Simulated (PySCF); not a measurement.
Isomers of C5H9NO3Si, one GFN2-xTB conformer each. Single-point energies are computed at PBE0/pcSseg-1 (PySCF, gas phase, no added dispersion term), electronic only.

| SMILES | GFN2-xTB relative energy (kJ/mol) |
| --- | --- |
| C=C(OC)[SiH2]/N=C\C(=O)O | 325.4 |
| CCOc1nocc1O[SiH3] | 137.3 |
| C=NC(=C)O[SiH2]OC(C)=O | 28.2 |
| OCCc1nocc1O[SiH3] | 168.5 |
| CO[Si@@](N)(O)c1ccco1 | 0.0 |
| COCc1nocc1O[SiH3] | 191.9 |

Conformers: `[CH2:1]=[C:2]([O:3][CH3:4])[SiH2:5]/[N:6]=[CH:7]\[C:8](=[O:9])[OH:10]` with C1–C2–O3–C4 1°, C1–C2–Si5–N6 -134°, C2–Si5–N6–C7 -89°, N6–C7–C8–O9 2°, C7–C8–O10–H 180°; `[CH3:1][CH2:2][O:3][c:4]1[n:5][o:6][cH:7][c:8]1[O:9][SiH3:10]` with C1–C2–O3–C4 73°, C2–O3–C4–N5 3°, C7–C8–O9–Si10 -178°; `[CH2:1]=[N:2][C:3](=[CH2:4])[O:5][SiH2:6][O:7][C:8]([CH3:9])=[O:10]` with C1–N2–C3–C4 -43°, N2–C3–O5–Si6 6°, C3–O5–Si6–O7 180°, O5–Si6–O7–C8 -177°, Si6–O7–C8–C9 180°; `[OH:1][CH2:2][CH2:3][c:4]1[n:5][o:6][cH:7][c:8]1[O:9][SiH3:10]` with H–O1–C2–C3 -52°, O1–C2–C3–C4 68°, C2–C3–C4–N5 -46°, C7–C8–O9–Si10 5°; `[CH3:1][O:2][Si@@:3]([NH2:4])([OH:5])[c:6]1[cH:7][cH:8][cH:9][o:10]1` with C1–O2–Si3–N4 -175°, O2–Si3–N4–H 65° and -68°, O2–Si3–O5–H -174°, O2–Si3–C6–C7 138°; `[CH3:1][O:2][CH2:3][c:4]1[n:5][o:6][cH:7][c:8]1[O:9][SiH3:10]` with C1–O2–C3–C4 74°, O2–C3–C4–N5 -69°, C7–C8–O9–Si10 3°.

Question: What does PBE0/pcSseg-1 give for the same structures?

Answer: 
```json
{"SMILES": "CO[Si@@](N)(O)c1ccco1", "PBE0/pcSseg-1 E (Eh)": "-765.24975", "PBE0/pcSseg-1 (kJ/mol)": "0.0", "GFN2-xTB (kJ/mol)": "0.0", "point group": "C1"}
{"SMILES": "C=NC(=C)O[SiH2]OC(C)=O", "PBE0/pcSseg-1 E (Eh)": "-765.18973", "PBE0/pcSseg-1 (kJ/mol)": "157.6", "GFN2-xTB (kJ/mol)": "28.2", "point group": "C1"}
{"SMILES": "C=C(OC)[SiH2]/N=C\\C(=O)O", "PBE0/pcSseg-1 E (Eh)": "-765.11542", "PBE0/pcSseg-1 (kJ/mol)": "352.7", "GFN2-xTB (kJ/mol)": "325.4", "point group": "C1"}
{"SMILES": "OCCc1nocc1O[SiH3]", "PBE0/pcSseg-1 E (Eh)": "-765.10485", "PBE0/pcSseg-1 (kJ/mol)": "380.5", "GFN2-xTB (kJ/mol)": "168.5", "point group": "C1"}
{"SMILES": "CCOc1nocc1O[SiH3]", "PBE0/pcSseg-1 E (Eh)": "-765.09643", "PBE0/pcSseg-1 (kJ/mol)": "402.6", "GFN2-xTB (kJ/mol)": "137.3", "point group": "C1"}
{"SMILES": "COCc1nocc1O[SiH3]", "PBE0/pcSseg-1 E (Eh)": "-765.08279", "PBE0/pcSseg-1 (kJ/mol)": "438.4", "GFN2-xTB (kJ/mol)": "191.9", "point group": "C1"}
```

Both levels put the same isomer lowest; measured from each level's own lowest isomer, the values differ by up to 265.3 kJ/mol (CCOc1nocc1O[SiH3]: 137.3 against 402.6). As drawn, the lowest has an O–H bond, an N–H bond and an Si–C bond, which the highest lacks; the highest has an N–O linkage, which the lowest lacks.

Question: Which frontier levels, dipoles and rotational constants go with these structures?

Answer: 
```tsv
SMILES	HOMO (eV, PBE0/pcSseg-1)	LUMO (eV)	dipole (D)	A, B, C (MHz)
CO[Si@@](N)(O)c1ccco1	-6.62	0.00	1.06	1831, 862.7, 696.8
C=NC(=C)O[SiH2]OC(C)=O	-6.83	-1.62	2.78	3412, 506.0, 449.1
C=C(OC)[SiH2]/N=C\C(=O)O	-6.76	-2.17	2.53	1806, 751.0, 615.6
OCCc1nocc1O[SiH3]	-7.32	-0.63	5.26	2205, 641.5, 512.5
CCOc1nocc1O[SiH3]	-6.87	-0.11	2.09	1406, 1039, 632.2
COCc1nocc1O[SiH3]	-7.16	-0.53	2.92	1950, 690.6, 536.1
```

Cost: 6 timed runs behind this (PBE0/pcSseg-1 NMR shielding; inputs of 19 atoms) took 53 s to 1.7 min of wall time each (median 85 s), on one thread of Arm Neoverse N1 or Arm Neoverse V2. The hosts were shared, so the times are rough.
